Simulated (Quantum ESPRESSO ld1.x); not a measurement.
Results of a calculation; reference values are marked as such.
All-electron atom: Pa LXXXIX in [He] 2s1. Code: ld1.x of Quantum ESPRESSO 7.5. Model: scalar-relativistic Kohn-Sham, LDA (Slater exchange, VWN5 correlation), spin-polarised, spherical densities, point nucleus; open shells are filled with parallel spins first.

Unscreened Slater integrals over Kohn-Sham orbitals (cm^-1). They are taken over the spin-up orbitals.

F0(2s,2s): 3550500
F0(2s,1s): 5076500
G0(2s,1s): 562310
F0(1s,1s): 1.5254e+07

Run time: the run behind this took 0.56 s on one thread (processor not recorded).
